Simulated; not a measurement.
Stepwise reaction of `O[SiH2]C[SiH2]O` with hydrogen fluoride, as a gas-phase model of exchange steps in deposition or etching. ΔE in kJ/mol.

Program: an electronic-structure code. Geometries: PBE0-D4/def2-TZVP. ΔE: electronic, gas phase. CCSD(T)/CBS is the MP2 limit (def2-TZVPP, def2-QZVPP) plus CCSD(T) − MP2 in def2-TZVPP, frozen cores. This one scheme is used for every species. Functionals use def2-TZVPP. B3LYP here is the variant with VWN-RPA as its local correlation; programs differ in this. Each species was taken in one conformer, which may not be the lowest.

| step | reaction | PBE-D4 | B3LYP-D4 | ωB97M-V | CCSD(T)/CBS |
| --- | --- | --- | --- | --- | --- |
| 2 | `O[SiH2]C[SiH](O)F` + H–F → `O[Si@H](F)C[Si@H](O)F` + H₂ | -134.2 | -142.4 | -143.5 | -139.0 |

Give the row of step 1, `O[SiH2]C[SiH2]O` + H–F → `O[SiH2]C[SiH](O)F` + H₂. (Best estimate.)

The calculation gave: 
```json
{"step": "1", "reaction": "`O[SiH2]C[SiH2]O` + H–F → `O[SiH2]C[SiH](O)F` + H₂", "PBE-D4": "-137.9", "B3LYP-D4": "-146.4", "ωB97M-V": "-147.2", "CCSD(T)/CBS": "-142.8"}
```

By hand: ΔE of the 2 steps together at CCSD(T)/CBS.

(-142.8) + (-139.0) = -281.8 kJ/mol, or -140.9 kJ/mol a step.

In ΔE the steps differ by no more than 3.8 kJ/mol. All are downhill at CCSD(T)/CBS. PBE-D4 differs from CCSD(T)/CBS by 4.8 to 4.9 kJ/mol a step. Isolated molecules leave out the surface, adducts and barriers. Largest T1 diagnostic: 0.012.

Wall-clock times of runs on species here (2 to 13 atoms): B97M-V/def2-TZVPP single point (2 runs), 0.15 to 0.45 s each on 2 threads; PBE0-D4/def2-TZVP relaxation (5 runs), 0.15 to 42 s each on 2 threads, plus one NVIDIA H100 GPU for 3 of the runs. The processor was AMD EPYC 7R13 (where recorded). Some hosts and some GPUs were shared with other jobs. The program was a development build.
